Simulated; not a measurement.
Pulling on the B1–Br4 bond in BBrH2 (SMILES BBr) (multiplicity 1 held, fragments rigid). Energies count from the point at 1.903 Å.
Geometry at that point (charge 0, multiplicity 1):
```tsv
atom	x (Å)	y (Å)	z (Å)
B	-0.8490	-1.2912	0.2112
H	-0.4717	-2.0737	1.0149
H	-1.8265	-1.4215	-0.4431
Br	0.1869	0.2843	-0.0465
```

R- and RO- levels are restricted; in cc, def2 and unpolarised 6-31G sets they are followed outwards from rest. Active spaces are followed from a long bond inwards. Levels need not reach the same state.

Frozen-core correlation. Filled d and f shells under p-block atoms count as core.

The values were computed with Gaussian orbitals. Each number belongs to the level named beside it.

R-PBE/cc-pVTZ gives 5.383 eV for the energy at R = 6.090 Å.

Q: How do the other levels lie against it? Give each less PBE: R-r2SCAN/cc-pVTZ, R-wB97X-V/cc-pVTZ, R-MP2/cc-pVTZ, R-CCSD(T)/cc-pVTZ, SC-NEVPT2 on CASSCF(6,4)/cc-pVTZ, FIC-MRCISD+Q on CASSCF(6,4)/cc-pVTZ.

A: R-r2SCAN/cc-pVTZ 0.302; R-wB97X-V/cc-pVTZ 1.745; R-MP2/cc-pVTZ 0.810; R-CCSD(T)/cc-pVTZ -4.509; SC-NEVPT2 on CASSCF(6,4)/cc-pVTZ -0.655; FIC-MRCISD+Q on CASSCF(6,4)/cc-pVTZ -0.692 eV. 3 of 6 lie above PBE; the widest gap is to R-CCSD(T)/cc-pVTZ. That value, far below both multireference levels, is a failure of restricted coupled cluster, whose curve turns over as the bond breaks, and is not the bond's true energy.

Doubts at one or more of the structures used: a restricted determinant that unrestricted orbitals would lower (R-PBE/cc-pVTZ, R-r2SCAN/cc-pVTZ, R-wB97X-V/cc-pVTZ, R-MP2/cc-pVTZ, R-CCSD(T)/cc-pVTZ); other coupled-cluster roots lie near (R-CCSD(T)/cc-pVTZ); T1 above 0.05 (R-CCSD(T)/cc-pVTZ); active orbitals that take no part (SC-NEVPT2 on CASSCF(6,4)/cc-pVTZ, FIC-MRCISD+Q on CASSCF(6,4)/cc-pVTZ).
